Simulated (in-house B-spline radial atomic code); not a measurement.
A radial electron density 4πr²n(r) was computed for an atom or ion in its tabulated ground configuration with a B-spline radial code for spherical atoms; method: Dirac-Kohn-Sham RPBE, spherical fractional occupations. Columns: r (bohr), 4πr²n(r) (electrons per bohr), bar.

```
0.000196    4.773 #
0.000235    6.238 #
0.000281    8.056 ##
0.000337    10.37 ##
0.000403     13.2 ###
0.000483    16.77 ####
0.000578    21.12 #####
0.000692    26.46 ######
0.000828    32.92 #######
0.000992    40.74 #########
 0.00119     50.1 ###########
 0.00142     60.7 ##############
  0.0017    73.08 ################
 0.00204    87.13 ###################
 0.00244    102.1 #######################
 0.00292    117.8 ##########################
  0.0035    133.4 ##############################
 0.00419    147.7 #################################
 0.00502    159.2 ####################################
 0.00601    166.6 #####################################
 0.00719    168.8 ######################################
 0.00861    165.7 #####################################
  0.0103    158.4 ###################################
  0.0123    149.8 #################################
  0.0148    143.8 ################################
  0.0177    145.4 ################################
  0.0212    156.3 ###################################
  0.0254    174.3 #######################################
  0.0304    191.2 ###########################################
  0.0364      197 ############################################
  0.0436    186.4 ##########################################
  0.0522    165.2 #####################################
  0.0625    149.6 #################################
  0.0748    152.9 ##################################
  0.0896    169.7 ######################################
   0.107    175.8 #######################################
   0.128    151.9 ##################################
   0.154    104.1 #######################
   0.184    62.78 ##############
    0.22    39.89 #########
   0.264    27.05 ######
   0.316    15.16 ###
   0.378    5.669 #
   0.453    1.241 
   0.542   0.1491 
   0.649 0.008631 
   0.778 0.0002114 
   0.931 2.163e-06
```

Problem. Which atom or ion is it?
A. Md70+
B. No70+
C. Fm70+
D. Lr70+

Solution. B. The area under the curve, ∫4πr²n dr = ∫r·4πr²n d(ln r) on this logarithmic grid, is 32 electrons, which only this option has. The configuration is [Ar] 3d10 4s2 4p2.

Time and hardware: the calculation behind this took 0.64 s (wall time) on one thread (processor not recorded).
